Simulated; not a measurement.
Question: The protactinium ion Pa3+ is in [Rn] 5f2. Method: scalar-relativistic Kohn-Sham, BLYP, spin-polarised, spherical densities, finite nucleus; Fermi nuclear charge, rms radius of each element as measured or else 0.836 A^(1/3) + 0.57 fm; computed with a radial shooting solver on a logarithmic mesh with Libxc functionals. Open shells are filled with parallel spins first. One electron is removed from 5d, 6p, 6s, 5f in turn, with full relaxation. Which removal costs least, and what does each cost?

Answer: 5f 31.212 eV; 6p 49.050 eV; 6s 73.308 eV; 5d 123.28 eV. The 5f electron leaves first.

Run times: 5 timed runs behind this took 0.3 to 0.32 s of wall time each (median 0.31 s), on one thread (processor not recorded).
